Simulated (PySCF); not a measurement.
This PySCF input asks for the NMR shieldings of `C#CB(CC)OC`, C$_{5}$H$_{9}$BO; the geometry comes from GFN2-xTB.

```python
import basis_set_exchange as bse
import numpy as np
from pyscf import gto, dft
from pyscf.prop import nmr

atoms = """
C     1.000164    2.555529    1.023875
C     0.616714    1.521086    0.542788
B     0.125271    0.211948   -0.081895
C    -1.409449    0.066199   -0.515774
C    -2.195967   -0.790833    0.483964
O     0.913994   -0.846479   -0.274513
C     2.272478   -0.922435    0.068791
H     1.320192    3.466029    1.443606
H    -1.894589    1.040464   -0.596368
H    -1.475164   -0.410149   -1.495616
H    -3.233501   -0.894091    0.170454
H    -1.757220   -1.783130    0.556539
H    -2.179998   -0.335935    1.472439
H     2.418473   -1.784985    0.723650
H     2.857243   -1.068061   -0.842997
H     2.613760   -0.016212    0.577130
"""
names = dict.fromkeys(["C", "B", "O", "H"], "pcSseg-1")
basis = {el: gto.basis.parse(bse.get_basis(n, elements=[el], fmt="nwchem")) for el, n in names.items()}
mol = gto.M(atom=atoms, basis=basis, charge=0, verbose=0)
mf = dft.RKS(mol, xc="PBE0")
mf.grids.level = 2
mf.grids.alignment = dft.numint.BLKSIZE   # the property module wants whole blocks of grid points
mf.conv_tol = 1e-9
mf.kernel()

calc = nmr.RKS(mf)   # GIAO
C = mf.mo_coeff
Co = C[:, mf.mo_occ > 0]
resp = mf.gen_response(singlet=True, hermi=2)
def vind(x):   # induced exchange potential for any number of trial vectors
    d = np.einsum("pi,xij,qj->xpq", C, 2 * x.reshape(-1, C.shape[1], Co.shape[1]), Co, optimize=True)
    return np.einsum("xpq,pi,qj->xij", resp(d - d.transpose(0, 2, 1)), C, Co, optimize=True).ravel()
mo1, _ = nmr.rhf.solve_mo1(calc, with_cphf=vind)
sigma = calc.kernel(mo1)
for i, s in enumerate(sigma):   # ppm
    w = np.linalg.eigvalsh((s + s.T) / 2)
    print("%2d %-2s iso %8.1f  s11 %8.1f  s22 %8.1f  s33 %8.1f" % (i, mol.atom_pure_symbol(i), w.mean(), *w))
```

**Question.** What does it print?

**Answer.** 
```
 0 C  iso     80.1  s11     10.2  s22     19.0  s33    211.2
 1 C  iso     96.5  s11     -7.8  s22      3.7  s33    293.6
 2 B  iso     61.1  s11     24.6  s22     62.7  s33     96.2
 3 C  iso    167.4  s11    157.0  s22    166.2  s33    178.9
 4 C  iso    176.0  s11    166.1  s22    175.2  s33    186.6
 5 O  iso    161.7  s11    -48.7  s22    167.3  s33    366.5
 6 C  iso    127.2  s11     99.5  s22    100.6  s33    181.6
 7 H  iso     29.0  s11     24.8  s22     25.2  s33     37.0
 8 H  iso     30.6  s11     27.0  s22     29.4  s33     35.4
 9 H  iso     30.8  s11     27.5  s22     28.8  s33     36.2
10 H  iso     30.5  s11     26.0  s22     27.8  s33     37.8
11 H  iso     30.8  s11     26.0  s22     29.8  s33     36.6
12 H  iso     30.8  s11     26.5  s22     29.5  s33     36.4
13 H  iso     27.6  s11     23.8  s22     25.7  s33     33.3
14 H  iso     27.6  s11     23.9  s22     25.4  s33     33.5
15 H  iso     27.0  s11     23.0  s22     27.8  s33     30.2
```

These numbers come from an equivalent density-fitted implementation of the same equations, which agrees with the script to about 0.01 ppm for H and up to a few tenths of a ppm for heavy atoms, so last digits may differ.

Size and cost of the density-fitted run: 164 basis functions, 31 s wall time on 1 thread of an Arm Neoverse N1, shared host; peak memory 0.74 GiB.
